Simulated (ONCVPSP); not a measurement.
## Pseudopotential generation for Mg: ONCV, PW91, scalar-relativistic.

| Item | Value |
| --- | --- |
| Element | magnesium |
| Generator | ONCVPSP 4.0.1 |
| Type | optimised norm-conserving Vanderbilt (ONCV) |
| Functional | PW91 |
| Relativity | scalar-relativistic |
| Frozen core | [He] |
| Valence charge | 10 |
| Reference configuration | 2s2 2p6 3s2 |
| Partial waves | 2s+3s: rc 1.10 bohr, ncon 4, nbas 8, qcut 10.7 1/bohr, 2 projectors; 2p: rc 0.75 bohr, ncon 4, nbas 8, qcut 22.5 1/bohr, 2 projectors, debl 2.3 Ha; d scattering state at 0.34 Ha: rc 1.00 bohr, ncon 3, nbas 7, qcut 11 1/bohr, 3 projectors, debl 1.2 Ha |
| Local potential | polynomial inside 0.70 bohr (lpopt 5, dvloc0 2 Ha) |
| Core correction | Teter function fitted to the true core (icmod 2), fcfact 0.65 |

All-electron outer shells of the reference configuration (PW91, scalar-relativistic, ld1.x):

```
shell  level (eV)  outermost node (bohr)  outermost maximum (bohr)
   1s    -1260.31                      –                      0.09
   2s      -79.91                   0.18                      0.54
   2p      -46.75                      –                      0.48
   3s       -4.74                   0.90                      2.56
```

Task: Estimate the cutoffs (Ha) at which the residual kinetic energy of the hardest occupied pseudo-wave falls to 1 and 0.1 mHa per electron.

Result: 149 Ha and 178 Ha.

Task: What does a ghost test show?

Result: No bound ghost flagged; GHOST(+) flagged for d at 566.1 eV.

Task: Which valence shell sets the plane-wave cutoff?

Result: 2p: 149 Ha for 1 mHa per electron, against 20 Ha for 2s.

Task: Tests: 2s2 2p6 3s1; 2s2 2p6 3s0; 2s2 2p6 3s1.5; 2s2 2p6 3s0 3p2. Which has the largest error in its energy relative to the reference configuration, and how large is it?

Result: 2s2 2p6 3s0, with -0.7 meV (all-electron minus pseudo) on +23.06 eV.

Cost: the ONCVPSP run behind this needed 3.6 s of wall time on one thread (processor not recorded).
